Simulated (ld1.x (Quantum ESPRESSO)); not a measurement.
Logarithmic derivatives: Pm, PAW

Pm, PAW, made with ld1.x (Quantum ESPRESSO) 7.5 (Wu–Cohen, scalar-relativistic). Core [Kr], reference 4d10 4f5 5s2 5p6 5d0 6s2 6p0. Waves: 5s (bound): rcut 1.85, rcutus 2.30 bohr; 6s (bound): rcut 1.85, rcutus 2.30 bohr; 5p (bound): rcut 2.85, rcutus 3.35 bohr; 6p (bound, empty): rcut 2.85, rcutus 3.35 bohr; 4d (bound): rcut 1.00, rcutus 1.15 bohr; 5d (bound, empty): rcut 1.00, rcutus 1.15 bohr; 4f (bound): rcut 1.30, rcutus 1.70 bohr; 4f channel at 4.4 Ry: rcut 1.30, rcutus 1.70 bohr. Local part: all-electron potential smoothed inside 1.90 bohr (lloc = -1). Core correction: Bessel-smoothed model core inside 0.70 bohr. Augmentation charge: PSQ, inside the norm-conserving radii.

The phase is arctan(r·u′/u) with u = r·R(r), unwrapped; energies in Ry, scanned from -11 to 5 Ry. A pole is an energy at which the radial function vanishes at the test radius. The pseudo phase is shifted by a multiple of π to meet the all-electron one at the reference energy, and phase errors are pseudo minus all-electron; the curves can meet again beyond the range given. Levels narrower than the energy grid can be missing from the lists of poles.

Problem. For each channel, where are the poles, and over which energies does the pseudopotential scatter like the atom?

Solution.

| channel | radius (bohr) | reference energy (Ry) | poles, all-electron | poles, pseudo | unbroken range about the reference energy with phases within 0.05 rad | phase error 1 Ry above the reference energy (rad) |
| --- | --- | --- | --- | --- | --- | --- |
| s | 3.65 | -0.26 | -3.05, 1.08 | -3.05, 1.08 | below 3.2 | +0.000 |
| p | 3.65 | -0.09 | -1.62, 1.95 | -1.61, -1.20, 1.28 | -0.8 to 0.2 | -0.152 |
| d | 3.65 | -0.13 | 0.26, 3.59 | 0.26, 3.60 | the whole range | +0.000 |
| f | 3.65 | -0.16 | -0.13, 2.26 | -0.13, 2.28 | the whole range | +0.018 |

The ghost test of this file was not conclusive. Its overlap operator is not positive definite in a basis up to 400 Ry (lowest eigenvalue p -0.63), so the file is unfit for use: the generalised eigenproblem breaks down once the basis is large enough, and its test numbers describe a broken file.

Phases in the f channel:

```tsv
E (Ry)	all-electron	pseudo
-11.00	1.490	1.490
-10.52	1.488	1.488
-10.04	1.486	1.486
-9.56	1.484	1.484
-9.08	1.482	1.482
-8.60	1.480	1.480
-8.12	1.477	1.477
-7.64	1.474	1.474
-7.16	1.471	1.471
-6.68	1.468	1.468
-6.20	1.464	1.464
-5.72	1.460	1.460
-5.24	1.456	1.456
-4.76	1.450	1.450
-4.28	1.445	1.445
-3.80	1.438	1.438
-3.32	1.429	1.429
-2.84	1.419	1.420
-2.36	1.407	1.407
-1.88	1.391	1.391
-1.40	1.370	1.370
-0.92	1.337	1.337
-0.44	1.272	1.273
0.04	-1.875	-1.875
0.52	-2.112	-2.108
1.00	-3.166	-3.133
1.48	-4.389	-4.378
1.96	-4.637	-4.632
2.44	-4.750	-4.747
2.92	-4.851	-4.848
3.40	-5.040	-5.035
3.88	-6.189	-6.175
4.36	-7.521	-7.521
4.84	-7.715	-7.714
```

The run behind this took 8.5 s on one thread (processor not recorded).
